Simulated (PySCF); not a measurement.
Cost against size for one kind of job: GIAO PBE0/pcSseg-1 NMR shielding, non-relativistic, gas phase (PySCF 2.14.0, density-fitted response routines); work: shieldings, ring-centre shieldings, charges and field gradients. Hardware: one thread of an Arm Neoverse V1, shared host. Times come from a shared host and carry two figures at best.

```tsv
species (SMILES)	atoms	electrons	basis functions	SCF cycles	wall time
[SiH3]O[SiH]1NCCN1	17	72	183	13	?
CCn1cc(C)cn1	18	60	186	14	25 s
CC(C)c1ncc[nH]1	18	60	186	14	24 s
NCc1cccc(F)c1	17	66	193	14	28 s
F[CH2][GeH]1[CH2]CC[CH2]1	18	82	198	11	34 s
Clc1ccc(-n2cnnc2)cc1	18	92	241	15	65 s
```

Task: Estimate the withheld figures.

Result: `[SiH3]O[SiH]1NCCN1`: 25 s.

Task: Which species took longest, and how many times the shortest run?

Result: `Clc1ccc(-n2cnnc2)cc1`, at 65 s: about 2.7 times the shortest (24 s).

***

Cost against size for one kind of job: GIAO PBE0/pcSseg-1 NMR shielding, non-relativistic, gas phase (PySCF); work: shieldings, charges and field gradients. Hardware: an Arm Neoverse V1 with one thread, on a shared host. The host was shared with other jobs, so the times are rough.

| species (SMILES) | atoms | electrons | basis functions | SCF cycles | wall time |
| --- | --- | --- | --- | --- | --- |
| C[S@@](=O)C=S | 9 | 56 | 119 | 15 | 9.8 s |
| CC(Cl)(Cl)Cl | 8 | 66 | 121 | 12 | 9.1 s |
| CC1=C[C@H](F)CO1 | 14 | 54 | 154 | 14 | ? |
| FC(F)(F)C(Cl)(Cl)Cl | 8 | 90 | 157 | 13 | 16 s |
| C=CCC[AsH]C | 17 | 74 | 181 | 12 | 24 s |
| C=CC[As](C)C | 17 | 74 | 181 | 11 | 26 s |

Q: Estimate the withheld figures.

A: `CC1=C[C@H](F)CO1`: 16 s.
